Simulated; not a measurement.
Correlation energies from several functionals, in hartree. Species: K+ [Ar]; Eu2+ [Xe] 4f7; Sr [Kr] 5s2; Sb4+ [Kr] 4d10 5s1. All-electron calculation, non-relativistic Kohn-Sham, exchange-only LDA, spin-polarised, spherical densities, point nucleus. Program: a radial shooting solver on a logarithmic mesh with Libxc functionals. Every spin shell is full or empty, so the densities are truly spherical. Functionals are evaluated on that one density, not self-consistently.

| functional | K+ | Eu2+ | Sr | Sb4+ |
|---|---|---|---|---|
| PW92 | -1.4692 | -6.1100 | -3.4387 | -4.6699 |
| PZ | -1.4667 | -6.1029 | -3.4371 | -4.6679 |
| Wigner | -0.93912 | -3.2194 | -1.9964 | -2.5226 |
| Chachiyo | -1.4432 | -6.0280 | -3.3900 | -4.6109 |
| PBEsol | -0.83818 | -3.9269 | -2.1108 | -2.9272 |
| PW91 | -0.79020 | -3.7589 | -2.0024 | -2.8029 |
| revTPSS | -0.74312 | -3.5228 | -1.8796 | -2.6167 |
| Tao-Mo | -0.66790 | -3.3924 | -1.7653 | -2.5038 |

Timing: 4 timed runs behind this took 0.17 to 0.36 s of wall time each, on one thread (processor not recorded).
